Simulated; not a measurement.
`BC[S][GeH2][F]` + HBr → `[F][GeH2][Br]` + `BCS`  (ligand exchange at a Ge–S bond)

Isolated molecules relaxed with PBE0-D4/def2-TZVP; ΔE leaves out vibrations. CCSD(T)/CBS is the MP2 limit (def2-TZVPP, def2-QZVPP) plus CCSD(T) − MP2 in def2-TZVPP, frozen cores. Functionals use def2-TZVPP. For Br, Ge outer-core shells are correlated without core-valence functions, which leaves a few kJ/mol of doubt a bond. Scalar relativity is left out up to krypton. One conformer a species, not always the lowest.

```
         species  ωB97X-V energy (Eh)
`BC[S][GeH2][F]`          -2641.41695
             HBr          -2574.52140
 `[F][GeH2][Br]`          -4751.86603
           `BCS`           -464.08290
```

Problem. Work out ΔE.

Solution. ΔE = (-4751.86603) + (-464.08290) − (-2641.41695) − (-2574.52140) = -0.01058 Eh = -0.29 eV. CCSD(T)/CBS gives -0.24 eV.

Largest T1 diagnostic among the species: 0.012.

The D4 term adds +0.06 eV with B3LYP and +0.03 eV with PBE0; it sums over pairs of atoms, weighted by their polarisabilities, and B3LYP, whose exchange is more repulsive, gets the larger term. In def2-TZVPP, CCSD(T) changes the Hartree–Fock value by +0.17 eV (the triples alone add +0.03 eV) and MP2 changes it by +0.17 eV.

B3LYP here is the variant with VWN-RPA as its local correlation; programs differ in this.

Wall-clock times of runs on species here (2 to 11 atoms): PBE0-D4/def2-TZVPP single point (4 runs), 0.5 to 3.9 s each on 2 to 4 threads; PBE0-D4/def2-TZVP vibrational analysis (3 runs), 3.5 to 77 s each on 2 threads. They ran on various AMD EPYC and Arm Neoverse processors (where recorded). Some hosts were shared with other jobs. The program was a development build.
